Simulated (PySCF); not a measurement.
Relativistic terms along the 18-electron series

Hartree-Fock calculated with PySCF 2.14 for the closed shells 1s1/2, 2s1/2, 2p1/2, 2p3/2, 3s1/2, 3p1/2, 3p3/2, each ion in its own even-tempered s, p basis with a Gaussian nucleus. DC is four-component Dirac-Coulomb; Gaunt and Breit enter at first order (for levels, after relaxing the spinors in their mean field); X2C-1e keeps the bare 1/r₁₂; QED is absent.

Interval 4p3/2 − 4p1/2 (empty levels) in eV:

| ion | bare X2C-1e | screened X2C-1e | DC | DC+Breit | bare/DC+Breit | screened/DC+Breit |
| --- | --- | --- | --- | --- | --- | --- |
| Cr⁶⁺ | 0.2515 | 0.2304 | 0.2264 | 0.2200 | 1.143 | 1.047 |
| Ga¹³⁺ | 1.508 | 1.409 | 1.394 | 1.364 | 1.106 | 1.033 |
| Sr²⁰⁺ | 4.793 | 4.535 | 4.501 | 4.420 | 1.084 | 1.026 |
| Cd³⁰⁺ | 16.08 | 15.39 | 15.32 | 15.10 | 1.065 | 1.019 |
| Ce⁴⁰⁺ | 41.05 | 39.55 | 39.45 | 38.97 | 1.053 | 1.015 |
| Eu⁴⁵⁺ | 61.49 | 59.40 | 59.30 | 58.62 | 1.049 | 1.013 |
| Er⁵⁰⁺ | 89.23 | 86.38 | 86.30 | 85.37 | 1.045 | 1.012 |
| W⁵⁶⁺ | 134.9 | 130.9 | 130.9 | 129.5 | 1.041 | 1.010 |
| Tl⁶³⁺ | 210.7 | 204.8 | 205.0 | 203.1 | 1.038 | 1.009 |
| Cm⁷⁸⁺ | 499.6 | 486.9 | 488.5 | 484.2 | 1.032 | 1.006 |

The bare one-electron operator overshoots most at low Z (ratio 1.14 for Cr⁶⁺, 1.03 for Cm⁷⁸⁺), because the two-electron spin-orbit terms, set mainly by the inner electrons, fall against the nuclear term as σ/Z; here (ratio − 1) × Z is 3.4 for the first ion and 3.1 for the last. From Z = 31 to 96 the DC+Breit interval grows as Z to the power 5.20.

Time and hardware: 10 timed runs behind this took 1.9 to 4.7 min of wall time each (median 2.8 min), on one thread of various Arm Neoverse and Intel Xeon processors. The hosts were shared, so the times are rough.
